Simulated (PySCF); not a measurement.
H3BF3N, charge -1, doublet (typed; the unrestricted solution is spin-contaminated), at the geometry of the source list (a state made from the parent by changing its charge; the spin is typed, not shown lowest), with bond 2-1 at 2.0 times its length; PySCF with B3LYP/STO-3G.

Input for PySCF:
```python
from pyscf import gto, scf, dft

mol = gto.Mole()
mol.atom = '''
    B    -0.10450000    0.52980000    0.66980000
    F     2.41050000    1.24300000    1.34240000
    F    -0.73210000   -0.22820000    1.59350000
    F    -0.85430000    1.53830000    0.17730000
    N     0.10540000   -0.53430000   -0.67550000
    H    -0.51130000   -0.22850000   -1.42320000
    H    -0.13300000   -1.47620000   -0.37730000
    H     1.07680000   -0.48730000   -0.97070000
'''
mol.basis = 'sto-3g'
mol.charge = -1
mol.spin = 1
mol.verbose = 4
mol.build()

mf = dft.UKS(mol)
mf.xc = 'b3lyp'
mf.diis = False
mf.damp = 0.3
mf.diis_start_cycle = 200
mf.max_cycle = 150
mf.kernel()
```

It wrote (shortened):

```
PySCF version 2.14.0

[INPUT] verbose = 4
[INPUT] num. atoms = 8
[INPUT] num. electrons = 43
[INPUT] charge = -1
[INPUT] spin (= nelec alpha-beta = 2S) = 1
[INPUT] symmetry False subgroup None
[INPUT] Mole.unit = angstrom
[INPUT] Symbol           X                Y                Z      unit          X                Y                Z       unit  Magmom
[...]
nuclear repulsion = 164.423156339218
number of shells = 18
number of NR pGTOs = 84
number of NR cGTOs = 28
basis = sto-3g
ecp = {}

******** <class 'pyscf.dft.uks.UKS'> ********
method = UKS
initial guess = minao
damping factor = 0.3
level_shift factor = 0
DIIS disabled
SCF conv_tol = 1e-09
SCF conv_tol_grad = None
SCF max_cycles = 150
direct_scf = True
direct_scf_tol = 1e-13
number electrons alpha = 22  beta = 21
XC library pyscf.dft.libxc version 7.1.2
    S. Lehtola, C. Steigemann, M. J. T. Oliveira, and M. A. L. Marques,  SoftwareX 7, 1–5 (2018)
XC functionals = b3lyp
    P. J. Stephens, F. J. Devlin, C. F. Chabalowski, and M. J. Frisch,  J. Phys. Chem. 98, 11623 (1994)
radial grids:
    Treutler-Ahlrichs [JCP 102, 346 (1995); DOI:10.1063/1.469408] (M4) radial grids

becke partition: Becke, JCP 88, 2547 (1988); DOI:10.1063/1.454033
pruning grids: <function nwchem_prune>
grids dens level: 3
symmetrized grids: False
atomic radii adjust function: <function treutler_atomic_radii_adjust>
small_rho_cutoff = 0
Set gradient conv threshold to 3.16228e-05
tot grids = 100160
init E= -375.611355783631

cycle= 1 E= -374.98101823801  delta_E= 0.63  |g|= 0.308  |ddm|= 2.32
cycle= 2 E= -374.287183503828  delta_E= 0.694  |g|= 0.88  |ddm|= 3.68
cycle= 3 E= -374.984587164349  delta_E= -0.697  |g|= 0.346  |ddm|= 3.71
cycle= 4 E= -375.108817083325  delta_E= -0.124  |g|= 0.243  |ddm|= 1.93
cycle= 5 E= -375.104215333135  delta_E= 0.0046  |g|= 0.179  |ddm|= 1.46

cycle= 6 E= -372.50163607793  delta_E=  2.6  |g|= 1.06  |ddm|= 5.09
cycle= 7 E= -374.755859427067  delta_E= -2.25  |g|= 0.695  |ddm|= 5.39
cycle= 8 E= -375.038458945308  delta_E= -0.283  |g|= 0.31  |ddm|= 1.42
cycle= 9 E= -372.515584121673  delta_E= 2.52  |g|= 0.909  |ddm|= 5.04
cycle= 10 E= -374.809540630457  delta_E= -2.29  |g|= 0.626  |ddm|= 5.38
cycle= 11 E= -375.045691266124  delta_E= -0.236  |g|= 0.28  |ddm|= 1.28
cycle= 12 E= -372.481898532862  delta_E= 2.56  |g|=  0.9  |ddm|= 5.08
cycle= 13 E= -374.80206881771  delta_E= -2.32  |g|= 0.635  |ddm|=  5.4
cycle= 14 E= -375.043282573036  delta_E= -0.241  |g|= 0.283  |ddm|= 1.29
cycle= 15 E= -372.484661335428  delta_E= 2.56  |g|= 0.894  |ddm|= 5.08
cycle= 16 E= -374.802311557831  delta_E= -2.32  |g|= 0.635  |ddm|=  5.4
cycle= 17 E= -375.043032589595  delta_E= -0.241  |g|= 0.283  |ddm|= 1.29
cycle= 18 E= -372.486084316662  delta_E= 2.56  |g|= 0.891  |ddm|= 5.08
cycle= 19 E= -374.802205806455  delta_E= -2.32  |g|= 0.635  |ddm|=  5.4
cycle= 20 E= -375.042867418668  delta_E= -0.241  |g|= 0.283  |ddm|= 1.29
cycle= 21 E= -372.486977030259  delta_E= 2.56  |g|= 0.888  |ddm|= 5.08
cycle= 22 E= -374.802154805535  delta_E= -2.32  |g|= 0.635  |ddm|=  5.4
cycle= 23 E= -375.042787986534  delta_E= -0.241  |g|= 0.283  |ddm|= 1.29
cycle= 24 E= -372.487368861384  delta_E= 2.56  |g|= 0.886  |ddm|= 5.09
cycle= 25 E= -374.802073698594  delta_E= -2.31  |g|= 0.635  |ddm|=  5.4
cycle= 26 E= -375.042745596535  delta_E= -0.241  |g|= 0.283  |ddm|= 1.29
cycle= 27 E= -372.48744994902  delta_E= 2.56  |g|= 0.885  |ddm|= 5.09
cycle= 28 E= -374.8019589604  delta_E= -2.31  |g|= 0.635  |ddm|=  5.4
cycle= 29 E= -375.042725055436  delta_E= -0.241  |g|= 0.283  |ddm|= 1.29
cycle= 30 E= -372.487318439239  delta_E= 2.56  |g|= 0.884  |ddm|= 5.09
cycle= 31 E= -374.801809935147  delta_E= -2.31  |g|= 0.636  |ddm|=  5.4
cycle= 32 E= -375.04271879952  delta_E= -0.241  |g|= 0.283  |ddm|= 1.29
cycle= 33 E= -372.487029088519  delta_E= 2.56  |g|= 0.884  |ddm|= 5.09
cycle= 34 E= -374.801631061391  delta_E= -2.31  |g|= 0.636  |ddm|=  5.4
cycle= 35 E= -375.042723155444  delta_E= -0.241  |g|= 0.283  |ddm|= 1.29
cycle= 36 E= -372.486615574049  delta_E= 2.56  |g|= 0.883  |ddm|= 5.09
cycle= 37 E= -374.801430992048  delta_E= -2.31  |g|= 0.636  |ddm|=  5.4
cycle= 38 E= -375.042735995033  delta_E= -0.241  |g|= 0.283  |ddm|= 1.29
cycle= 39 E= -372.486104597037  delta_E= 2.56  |g|= 0.883  |ddm|= 5.09
cycle= 40 E= -374.801221333585  delta_E= -2.32  |g|= 0.637  |ddm|=  5.4
cycle= 41 E= -375.042755572972  delta_E= -0.242  |g|= 0.283  |ddm|= 1.29
cycle= 42 E= -372.485522431993  delta_E= 2.56  |g|= 0.882  |ddm|= 5.09
cycle= 43 E= -374.801013976872  delta_E= -2.32  |g|= 0.637  |ddm|=  5.4
cycle= 44 E= -375.042779963598  delta_E= -0.242  |g|= 0.283  |ddm|= 1.29
cycle= 45 E= -372.484895489339  delta_E= 2.56  |g|= 0.882  |ddm|= 5.09
cycle= 46 E= -374.800818238492  delta_E= -2.32  |g|= 0.637  |ddm|=  5.4
cycle= 47 E= -375.04280694068  delta_E= -0.242  |g|= 0.284  |ddm|= 1.29
cycle= 48 E= -372.484247655269  delta_E= 2.56  |g|= 0.881  |ddm|= 5.09
cycle= 49 E= -374.800639343573  delta_E= -2.32  |g|= 0.637  |ddm|=  5.4
cycle= 50 E= -375.04283418123  delta_E= -0.242  |g|= 0.284  |ddm|= 1.29
cycle= 51 E= -372.483597696486  delta_E= 2.56  |g|= 0.881  |ddm|= 5.09
cycle= 52 E= -374.800478688372  delta_E= -2.32  |g|= 0.638  |ddm|= 5.41
cycle= 53 E= -375.042859605094  delta_E= -0.242  |g|= 0.284  |ddm|= 1.29
cycle= 54 E= -372.482958397148  delta_E= 2.56  |g|= 0.881  |ddm|= 5.09
cycle= 55 E= -374.800335127002  delta_E= -2.32  |g|= 0.638  |ddm|= 5.41
cycle= 56 E= -375.042881647949  delta_E= -0.243  |g|= 0.284  |ddm|= 1.29
cycle= 57 E= -372.482337228625  delta_E= 2.56  |g|= 0.881  |ddm|= 5.09
cycle= 58 E= -374.800206321425  delta_E= -2.32  |g|= 0.638  |ddm|= 5.41
cycle= 59 E= -375.042899362622  delta_E= -0.243  |g|= 0.284  |ddm|= 1.29
cycle= 60 E= -372.481737676473  delta_E= 2.56  |g|= 0.882  |ddm|= 5.09
cycle= 61 E= -374.800089670773  delta_E= -2.32  |g|= 0.638  |ddm|= 5.41
cycle= 62 E= -375.042912363333  delta_E= -0.243  |g|= 0.284  |ddm|= 1.29
cycle= 63 E= -372.481160561798  delta_E= 2.56  |g|= 0.882  |ddm|= 5.09
[...]
cycle= 70 E= -374.799790718427  delta_E= -2.32  |g|= 0.639  |ddm|= 5.41
cycle= 71 E= -375.042924666475  delta_E= -0.243  |g|= 0.284  |ddm|= 1.29
cycle= 72 E= -372.479552015637  delta_E= 2.56  |g|= 0.883  |ddm|= 5.09
cycle= 73 E= -374.799702683799  delta_E= -2.32  |g|= 0.639  |ddm|= 5.41
cycle= 74 E= -375.042921273838  delta_E= -0.243  |g|= 0.284  |ddm|= 1.29
cycle= 75 E= -372.479050306723  delta_E= 2.56  |g|= 0.884  |ddm|= 5.09
cycle= 76 E= -374.799618611719  delta_E= -2.32  |g|= 0.639  |ddm|= 5.41
cycle= 77 E= -375.042914960882  delta_E= -0.243  |g|= 0.284  |ddm|= 1.29
cycle= 78 E= -372.478562542043  delta_E= 2.56  |g|= 0.884  |ddm|= 5.09
cycle= 79 E= -374.799537780332  delta_E= -2.32  |g|= 0.639  |ddm|= 5.41
cycle= 80 E= -375.042906196944  delta_E= -0.243  |g|= 0.284  |ddm|= 1.29
cycle= 81 E= -372.478087073166  delta_E= 2.56  |g|= 0.885  |ddm|= 5.09
cycle= 82 E= -374.799459651257  delta_E= -2.32  |g|= 0.639  |ddm|= 5.41
cycle= 83 E= -375.042895406203  delta_E= -0.243  |g|= 0.285  |ddm|= 1.29
cycle= 84 E= -372.477622561243  delta_E= 2.57  |g|= 0.885  |ddm|= 5.09
cycle= 85 E= -374.799383829024  delta_E= -2.32  |g|= 0.639  |ddm|= 5.41
cycle= 86 E= -375.042882963518  delta_E= -0.243  |g|= 0.285  |ddm|= 1.29
cycle= 87 E= -372.47716797753  delta_E= 2.57  |g|= 0.886  |ddm|= 5.09
cycle= 88 E= -374.799310028549  delta_E= -2.32  |g|= 0.639  |ddm|= 5.41
cycle= 89 E= -375.042869195499  delta_E= -0.244  |g|= 0.285  |ddm|= 1.29
cycle= 90 E= -372.476722578651  delta_E= 2.57  |g|= 0.887  |ddm|= 5.09
cycle= 91 E= -374.79923804924  delta_E= -2.32  |g|= 0.639  |ddm|= 5.41
cycle= 92 E= -375.042854384125  delta_E= -0.244  |g|= 0.285  |ddm|= 1.29
cycle= 93 E= -372.476285869019  delta_E= 2.57  |g|= 0.887  |ddm|= 5.09
cycle= 94 E= -374.799167754588  delta_E= -2.32  |g|= 0.64  |ddm|= 5.41
cycle= 95 E= -375.042838771377  delta_E= -0.244  |g|= 0.285  |ddm|= 1.29
cycle= 96 E= -372.475857559116  delta_E= 2.57  |g|= 0.888  |ddm|= 5.09
cycle= 97 E= -374.799099056231  delta_E= -2.32  |g|= 0.64  |ddm|= 5.41
cycle= 98 E= -375.042822564104  delta_E= -0.244  |g|= 0.285  |ddm|= 1.29
cycle= 99 E= -372.475437524962  delta_E= 2.57  |g|= 0.888  |ddm|= 5.09
cycle= 100 E= -374.799031901698  delta_E= -2.32  |g|= 0.64  |ddm|= 5.41
cycle= 101 E= -375.042805938708  delta_E= -0.244  |g|= 0.285  |ddm|=  1.3
cycle= 102 E= -372.475025771459  delta_E= 2.57  |g|= 0.889  |ddm|= 5.09
cycle= 103 E= -374.798966265038  delta_E= -2.32  |g|= 0.64  |ddm|= 5.41
cycle= 104 E= -375.042789045445  delta_E= -0.244  |g|= 0.285  |ddm|=  1.3
cycle= 105 E= -372.474622400545  delta_E= 2.57  |g|= 0.89  |ddm|= 5.09
cycle= 106 E= -374.798902139644  delta_E= -2.32  |g|= 0.64  |ddm|= 5.41
cycle= 107 E= -375.042772012255  delta_E= -0.244  |g|= 0.285  |ddm|=  1.3
cycle= 108 E= -372.474227583985  delta_E= 2.57  |g|= 0.89  |ddm|= 5.09
cycle= 109 E= -374.798839532708  delta_E= -2.32  |g|= 0.64  |ddm|= 5.41
cycle= 110 E= -375.042754948043  delta_E= -0.244  |g|= 0.285  |ddm|=  1.3
cycle= 111 E= -372.473841540165  delta_E= 2.57  |g|= 0.891  |ddm|= 5.09
cycle= 112 E= -374.79877846084  delta_E= -2.32  |g|= 0.64  |ddm|= 5.41
cycle= 113 E= -375.042737945458  delta_E= -0.244  |g|= 0.285  |ddm|=  1.3
cycle= 114 E= -372.473464514237  delta_E= 2.57  |g|= 0.891  |ddm|= 5.09
cycle= 115 E= -374.798718946555  delta_E= -2.33  |g|= 0.64  |ddm|= 5.41
cycle= 116 E= -375.042721083156  delta_E= -0.244  |g|= 0.285  |ddm|=  1.3
cycle= 117 E= -372.473096761031  delta_E= 2.57  |g|= 0.892  |ddm|= 5.09
cycle= 118 E= -374.798661015343  delta_E= -2.33  |g|= 0.64  |ddm|= 5.41
cycle= 119 E= -375.042704427691  delta_E= -0.244  |g|= 0.285  |ddm|=  1.3
cycle= 120 E= -372.472738530453  delta_E= 2.57  |g|= 0.892  |ddm|= 5.09
cycle= 121 E= -374.79860469323  delta_E= -2.33  |g|= 0.64  |ddm|= 5.41
cycle= 122 E= -375.04268803509  delta_E= -0.244  |g|= 0.285  |ddm|=  1.3
cycle= 123 E= -372.472390055306  delta_E= 2.57  |g|= 0.893  |ddm|= 5.09
cycle= 124 E= -374.798550004734  delta_E= -2.33  |g|= 0.64  |ddm|= 5.41
cycle= 125 E= -375.042671952161  delta_E= -0.244  |g|= 0.285  |ddm|=  1.3
cycle= 126 E= -372.472051541653  delta_E= 2.57  |g|= 0.893  |ddm|= 5.09
cycle= 127 E= -374.798496971223  delta_E= -2.33  |g|= 0.64  |ddm|= 5.41
cycle= 128 E= -375.042656217657  delta_E= -0.244  |g|= 0.285  |ddm|=  1.3
cycle= 129 E= -372.471723161802  delta_E= 2.57  |g|= 0.894  |ddm|= 5.09
cycle= 130 E= -374.798445609695  delta_E= -2.33  |g|= 0.64  |ddm|= 5.41
cycle= 131 E= -375.042640863272  delta_E= -0.244  |g|= 0.285  |ddm|=  1.3
cycle= 132 E= -372.471405049834  delta_E= 2.57  |g|= 0.894  |ddm|= 5.09
cycle= 133 E= -374.798395931964  delta_E= -2.33  |g|= 0.64  |ddm|= 5.41
cycle= 134 E= -375.042625914541  delta_E= -0.244  |g|= 0.285  |ddm|=  1.3
cycle= 135 E= -372.471097299324  delta_E= 2.57  |g|= 0.895  |ddm|= 5.09
cycle= 136 E= -374.798347944217  delta_E= -2.33  |g|= 0.641  |ddm|= 5.41
cycle= 137 E= -375.042611391621  delta_E= -0.244  |g|= 0.285  |ddm|=  1.3
cycle= 138 E= -372.470799962817  delta_E= 2.57  |g|= 0.895  |ddm|= 5.09
cycle= 139 E= -374.798301646861  delta_E= -2.33  |g|= 0.641  |ddm|= 5.41
cycle= 140 E= -375.042597309987  delta_E= -0.244  |g|= 0.285  |ddm|=  1.3
cycle= 141 E= -372.470513052637  delta_E= 2.57  |g|= 0.895  |ddm|= 5.09
cycle= 142 E= -374.798257034597  delta_E= -2.33  |g|= 0.641  |ddm|= 5.41
cycle= 143 E= -375.042583681025  delta_E= -0.244  |g|= 0.285  |ddm|=  1.3
cycle= 144 E= -372.470236542649  delta_E= 2.57  |g|= 0.896  |ddm|= 5.09
cycle= 145 E= -374.798214096652  delta_E= -2.33  |g|= 0.641  |ddm|= 5.41
cycle= 146 E= -375.042570512547  delta_E= -0.244  |g|= 0.285  |ddm|=  1.3
cycle= 147 E= -372.469970370696  delta_E= 2.57  |g|= 0.896  |ddm|= 5.09
cycle= 148 E= -374.798172817107  delta_E= -2.33  |g|= 0.641  |ddm|= 5.41
cycle= 149 E= -375.042557809236  delta_E= -0.244  |g|= 0.285  |ddm|=  1.3
cycle= 150 E= -372.469714441465  delta_E= 2.57  |g|= 0.897  |ddm|= 5.09
SCF not converged.
SCF energy = -372.469714441465 after 150 cycles  <S^2> = 1.2629779  2S+1 = 2.4600633
```

Convergence was not reached.
